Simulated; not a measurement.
Question: Coherent X-ray form factor from a spherical all-electron density. Calculated with a radial shooting solver on a logarithmic mesh with Libxc functionals: non-relativistic Kohn-Sham, exchange-only LDA, spin-polarised, spherical densities, point nucleus.

| sin(theta)/lambda (1/angstrom) | f0 (electrons) |
|---|---|
| 0.05 | 99.108 |
| 0.1 | 96.573 |
| 0.15 | 92.770 |
| 0.2 | 88.184 |
| 0.25 | 83.275 |
| 0.3 | 78.397 |
| 0.4 | 69.478 |
| 0.5 | 61.983 |
| 0.6 | 55.734 |
| 0.8 | 46.070 |
| 1 | 39.226 |
| 1.25 | 33.079 |
| 1.5 | 28.140 |
| 2 | 20.135 |

The species is in the configuration that NIST lists as its ground one. Which atom or ion scatters so?

Answer: The lawrencium ion Lr3+, [Rn] 5f14. Extrapolating in s^2 from the first two rows gives f0(0) = 100.0, near the electron count 100; among species with that count, the fall with angle is slower the higher Z, and the table is that of Z = 103; from so few rows the species is fixed only to a neighbour or two.

The calculation behind this took 0.33 s (wall time) on one thread (processor not recorded).
